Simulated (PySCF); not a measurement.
CH4AlBrO. Atoms are numbered in the order given.

```xyz
8

Al    -1.0456     0.5001     0.0000
H     -2.6097     0.4066     0.0000
Br     0.2593    -1.3418     0.0000
O     -0.3126     2.0171     0.0000
C      0.9508     2.5986     0.0000
H      1.0797     3.2387     0.8899
H      1.0797     3.2387    -0.8899
H      1.7637     1.8497     0.0000
```
Charge 0, spin multiplicity 1.

Coordinates come from a PBE0-D3(BJ)/def2-SVP optimisation. The structure was generated by enumeration; whether it is a known compound was not checked. Other conformers were not sampled.

All values below come from PBE/def2-TZVP (PySCF).

ESP charges are fitted to the potential on shells at 1.4 to 2.0 van der Waals radii. Atomic charges (e):

| atom | meta-Löwdin | IAO | ESP fit | Mulliken |
|---|---|---|---|---|
| Al1 | 0.79 | 0.89 | 0.69 | 0.42 |
| H2 | -0.12 | -0.19 | -0.20 | -0.06 |
| Br3 | -0.30 | -0.29 | -0.25 | -0.24 |
| O4 | -0.58 | -0.62 | -0.34 | -0.26 |
| C5 | -0.12 | -0.20 | -0.14 | -0.21 |
| H6 | 0.11 | 0.14 | 0.09 | 0.12 |
| H7 | 0.11 | 0.14 | 0.09 | 0.12 |
| H8 | 0.10 | 0.13 | 0.07 | 0.12 |
